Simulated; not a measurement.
Ionisation ladder of nobelium, from No22+ to No43+. Each ion is in the ground configuration listed by NIST, and IE = E(next ion) - E(this ion). Method: scalar-relativistic Kohn-Sham, LDA (Slater exchange, VWN5 correlation), spin-polarised, spherical densities, finite nucleus; open shells are filled with parallel spins first (spin-orbit coupling, left out, can overturn this in heavy ions); Fermi nuclear charge, rms radius 5.9 fm (estimated from 0.836 A^(1/3) + 0.57 fm); computed with a radial shooting solver on a logarithmic mesh with Libxc functionals.

| species | configuration | IE, Delta-SCF (eV) | -e(HOMO) (eV) | HOMO | <r> HOMO (bohr) | IE, NIST (eV) | kind | error (eV) |
|---|---|---|---|---|---|---|---|---|
| No22+ | [Hg] | 503.26 | 492.40 | 6s | 0.966 | 496 | theory | +7.3 |
| No23+ | [Xe] 4f14 5d10 6s1 | 527.71 | 516.77 | 6s up | 0.958 | 520 | theory | +7.7 |
| No24+ | [Xe] 4f14 5d10 | 710.61 | 694.34 | 5d | 0.654 | 701 | theory | +9.6 |
| No25+ | [Xe] 4f14 5d9 | 744.48 | 728.07 | 5d down | 0.648 | 734 | theory | +10.5 |
| No26+ | [Xe] 4f14 5d8 | 778.63 | 762.11 | 5d down | 0.643 | 768 | theory | +10.6 |
| No27+ | [Xe] 4f14 5d7 | 813.04 | 796.42 | 5d down | 0.638 | 805 | theory | +8.0 |
| No28+ | [Xe] 4f14 5d6 | 847.65 | 830.96 | 5d down | 0.633 | 840 | theory | +7.6 |
| No29+ | [Xe] 4f14 5d5 | 890.98 | 873.79 | 5d up | 0.628 | 875 | theory | +16.0 |
| No30+ | [Xe] 4f14 5d4 | 926.89 | 909.58 | 5d up | 0.624 | 934 | theory | -7.1 |
| No31+ | [Xe] 4f14 5d3 | 963.07 | 945.66 | 5d up | 0.619 | 969 | theory | -5.9 |
| No32+ | [Xe] 4f14 5d2 | 999.48 | 981.98 | 5d up | 0.614 | 1010 | theory | -10.5 |
| No33+ | [Xe] 4f14 5d1 | 1036.1 | 1018.5 | 5d up | 0.610 | 1045 | theory | -8.9 |
| No34+ | [Xe] 4f14 | 1254.9 | 1236.3 | 5p | 0.565 | 1220 | theory | +34.9 |
| No35+ | [Kr] 4d10 4f14 5s2 5p5 | 1294.3 | 1275.8 | 5p down | 0.561 | 1260 | theory | +34.3 |
| No36+ | [Kr] 4d10 4f14 5s2 5p4 | 1333.4 | 1315.1 | 5p down | 0.558 | 1300 | theory | +33.4 |
| No37+ | [Kr] 4d10 4f14 5s2 5p3 | 1381.4 | 1362.4 | 5p up | 0.555 | 1350 | theory | +31.4 |
| No38+ | [Kr] 4d10 4f14 5s2 5p2 | 1421.7 | 1402.8 | 5p up | 0.552 | 1500 | theory | -78.3 |
| No39+ | [Kr] 4d10 4f14 5s2 5p1 | 1461.7 | 1443.0 | 5p up | 0.549 | 1550 | theory | -88.3 |
| No40+ | [Kr] 4d10 4f14 5s2 | 1707.9 | 1687.4 | 5s | 0.501 | 1680 | theory | +27.9 |
| No41+ | [Kr] 4d10 4f14 5s1 | 1755.2 | 1734.7 | 5s up | 0.499 | 1730 | theory | +25.2 |
| No42+ | [Kr] 4d10 4f14 | 2090.6 | 2053.2 | 4f | 0.281 | 1920 | theory | +170.6 |
| No43+ | [Kr] 4d10 4f13 | 2167.8 | 2129.9 | 4f down | 0.279 | 2010 | theory | +157.8 |

Reference values: NIST Atomic Spectra Database (exp. = measured, semi-emp. = semi-empirical, theory = theoretical value adopted there). The ionisation energy per charge of the ion left behind rises most, in proportion, at No24+ ([Xe] 4f14 5d10), from 21.988 to 28.424 eV. Open shells are spherical and high-spin; term and fine-structure splittings are not resolved. Spin-orbit splitting is averaged out at the scalar-relativistic level.

Cost: 23 timed runs behind this took 0.2 to 0.31 s of wall time each (median 0.26 s), on one thread (processor not recorded).
